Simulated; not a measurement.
The gradient vanishes at this geometry of [C(O)H]+.

```xyz
3

C      0.0032     0.0000     0.0001
O      1.0802     0.0000     0.0180
H     -1.0834     0.0000    -0.0181
```
Charge +1, spin multiplicity 1.

Problem. A frequency calculation with Hartree-Fock/def2-TZVP, restricted as run follows. What does it show?

Solution. Minimum. Modes (cm⁻¹): 984, 984, 2481, 3381.
